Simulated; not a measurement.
`C[O][SbH][F]` + SiH₄ → `C[O][SbH][SiH3]` + H–F  (formal exchange of groups at the Sb–F bond)

Calculated with an electronic-structure code (gas phase, PBE0-D4/def2-TZVP geometries, no zero-point term in ΔE). CCSD(T)/CBS adds triple-zeta CCSD(T) − MP2 to the extrapolated MP2 energy (def2 sets, frozen cores). This one scheme is used for every species. Functionals use def2-TZVPP. B3LYP here is the variant with VWN-RPA as its local correlation; programs differ in this. HSE06 is defined as in plane-wave codes. def2 core potentials past Kr. For Sb outer-core shells are correlated without core-valence functions, which leaves a few kJ/mol of doubt a bond. One conformer a species, not always the lowest.

| level | ΔE (kcal/mol) | difference from CCSD(T)/CBS |
| --- | --- | --- |
| LDA (SPW92) | 8.0 | -1.7 |
| PBE-D4 | 9.1 | -0.6 |
| revPBE-D4 | 9.2 | -0.5 |
| BLYP-D4 | 13.4 | 3.7 |
| r2SCAN-D4 | 11.7 | 2.0 |
| B97M-V | 15.4 | 5.7 |
| PBE0-D4 | 7.7 | -2.0 |
| B3LYP-D4 | 12.1 | 2.4 |
| r2SCANh-D4 | 10.7 | 1.0 |
| r2SCAN0-D4 | 9.5 | -0.2 |
| HSE06-D4 | 7.5 | -2.2 |
| BHLYP-D4 | 11.6 | 1.9 |
| CAM-B3LYP-D4 | 14.1 | 4.4 |
| ωB97X-V | 13.2 | 3.5 |
| ωB97M-V | 12.2 | 2.5 |
| B2PLYP | 12.8 | 3.1 |
| PBE | 10.3 | 0.6 |
| revPBE | 10.8 | 1.1 |
| BLYP | 15.7 | 6.0 |
| r2SCAN | 12.0 | 2.3 |
| PBE0 | 8.8 | -0.9 |
| B3LYP | 14.1 | 4.4 |
| r2SCANh | 11.1 | 1.4 |
| HSE06 | 8.6 | -1.1 |
| BHLYP | 13.8 | 4.1 |
| CAM-B3LYP | 15.3 | 5.6 |
| RPA@PBE/def2-TZVPP | 11.1 | 1.4 |
| HF/def2-SVP | 11.8 | 2.1 |
| MP2/def2-SVP | 10.1 | 0.4 |
| CCSD/def2-SVP | 10.0 | 0.3 |
| MP2/def2-TZVPP | 8.5 | -1.2 |
| SCS-MP2/def2-TZVPP | 11.4 | 1.7 |
| CCSD/def2-TZVPP | 9.8 | 0.1 |
| CCSD(T)/def2-TZVPP | 9.3 | -0.4 |
| HF/def2-QZVPP | 16.4 | 6.7 |
| MP2/def2-QZVPP | 9.2 | -0.5 |
| SCS-MP2/def2-QZVPP | 11.9 | 2.2 |
| HF/CBS(def2) | 16.6 | 6.9 |
| MP2/CBS(def2) | 8.9 | -0.8 |
| CCSD/CBS(def2) | 10.2 | 0.5 |
| CCSD(T)/CBS | 9.7 | 0 |

Question: What do rigid-rotor, harmonic-oscillator terms from PBE0-D4/def2-TZVP frequencies (298.15 K, 1 bar) make of the CCSD(T)/CBS value? (An estimate is asked.)

Answer: Computed: ΔZPE = +0.3 kcal/mol, ΔH = +10.9 kcal/mol, ΔS = 17 J/(mol·K), ΔG = +9.7 kcal/mol. Modes under 50 cm⁻¹ make the entropy rough.

Largest T1 diagnostic among the species: 0.015.

In def2-TZVPP, CCSD(T) changes the Hartree–Fock value by −5.8 kcal/mol (the triples alone add −0.5 kcal/mol) and MP2 changes it by −6.6 kcal/mol. Leaving LDA and LC-ωPBE aside and taking each functional with its dispersion term where it has one, the values spread over 7.9 kcal/mol, from HSE06-D4 to B97M-V. LDA lies −2.3 kcal/mol from PBE without D4.

CCSD(T)/CBS has its own doubt, a few kJ/mol and more with outer-core shells, so smaller differences from it don't rank the levels.

Wall-clock times of runs on species here (2 to 11 atoms): BLYP-D4/def2-TZVPP single point (4 runs), 0.15 to 2.2 s each; BHLYP-D4/def2-TZVPP single point (4 runs), 0.2 to 3.4 s each; r2SCAN0-D4/def2-TZVPP single point (4 runs), 0.45 to 6 s each; B3LYP-D4/def2-TZVPP single point (4 runs), 0.25 to 6.5 s each; wB97M-V/def2-TZVPP single point (4 runs), 0.55 to 13 s each; CCSD(T)/def2-TZVPP single point (4 runs), 0.25 s to 4.2 min each. They ran on 2 to 4 threads of Arm Neoverse V1 (where recorded). Some hosts were shared, so the times are rough. The program was a development build.
